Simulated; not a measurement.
The numbers below are computed, except where a source is named.
Ionisation ladder of dubnium, from Db I to Db XIV. Each ion is in the ground configuration listed by NIST, and IE = E(next ion) - E(this ion). Level of theory: Dirac Kohn-Sham, relativistic LDA (MacDonald-Vosko exchange, VWN5 correlation), spin-unpolarised, spherical densities, finite nucleus; open shells fill j = l - 1/2 first; Fermi nuclear charge, rms radius 5.96 fm (estimated from 0.836 A^(1/3) + 0.57 fm) (a radial shooting solver on a logarithmic mesh with Libxc functionals).

Db I: configuration [Rn] 5f14 6d3 7s2; IE, Delta-SCF (eV) 7.352; <r> HOMO (bohr) 2.45; IE, NIST (eV) 6.8; kind theory; error (eV) +0.552
Db II: configuration [Rn] 5f14 6d2 7s2; IE, Delta-SCF (eV) 17.022; <r> HOMO (bohr) 2.21; IE, NIST (eV) 14; kind theory; error (eV) +3.022
Db III: configuration [Rn] 5f14 6d2 7s1; IE, Delta-SCF (eV) 24.579; <r> HOMO (bohr) 2.10; IE, NIST (eV) 23; kind theory; error (eV) +1.479
Db IV: configuration [Rn] 5f14 6d2; IE, Delta-SCF (eV) 33.836; <r> HOMO (bohr) 2.01; IE, NIST (eV) 33; kind theory; error (eV) +0.836
Db V: configuration [Rn] 5f14 6d1; IE, Delta-SCF (eV) 45.237; <r> HOMO (bohr) 1.90; IE, NIST (eV) 43; kind theory; error (eV) +2.237
Db VI: configuration [Rn] 5f14; IE, Delta-SCF (eV) 85.282; <r> HOMO (bohr) 0.901; IE, NIST (eV) 86; kind theory; error (eV) -0.718
Db VII: configuration [Rn] 5f13; IE, Delta-SCF (eV) 106.17; <r> HOMO (bohr) 0.879; IE, NIST (eV) 99; kind theory; error (eV) +7.3
Db VIII: configuration [Rn] 5f12; IE, Delta-SCF (eV) 128.05; <r> HOMO (bohr) 0.860; IE, NIST (eV) 126; kind theory; error (eV) +2.1
Db IX: configuration [Rn] 5f11; IE, Delta-SCF (eV) 150.84; <r> HOMO (bohr) 1.33; IE, NIST (eV) 145; kind theory; error (eV) +5.7
Db X: configuration [Rn] 5f10; IE, Delta-SCF (eV) 174.48; <r> HOMO (bohr) 1.30; IE, NIST (eV) 172; kind theory; error (eV) +2.5
Db XI: configuration [Rn] 5f9; IE, Delta-SCF (eV) 198.92; <r> HOMO (bohr) 1.27; IE, NIST (eV) 196; kind theory; error (eV) +2.9
Db XII: configuration [Rn] 5f8; IE, Delta-SCF (eV) 224.12; <r> HOMO (bohr) 1.24; IE, NIST (eV) 221; kind theory; error (eV) +3.2
Db XIII: configuration [Rn] 5f7; IE, Delta-SCF (eV) 250.05; <r> HOMO (bohr) 1.22; IE, NIST (eV) 254; kind theory; error (eV) -3.9
Db XIV: configuration [Rn] 5f6; IE, Delta-SCF (eV) 281.39; <r> HOMO (bohr) 1.20; IE, NIST (eV) 274; kind theory; error (eV) +7.4

Reference values: NIST Atomic Spectra Database (exp. = measured, semi-emp. = semi-empirical, theory = theoretical value adopted there). Errors are taken from the NIST values before rounding. The ionisation energy per charge of the ion left behind rises most, in proportion, at Db VI ([Rn] 5f14), from 9.047 to 14.214 eV. Spin polarisation and multiplet splitting are left out, so open shells lie too high by an amount that depends on their filling.

Beside tabulated values, note that spin-unpolarised runs miss the spin-polarisation part of the exchange energy of open shells.

Timing: 15 timed runs behind this took 0.15 to 0.19 s of wall time each (median 0.16 s), on one thread (processor not recorded).
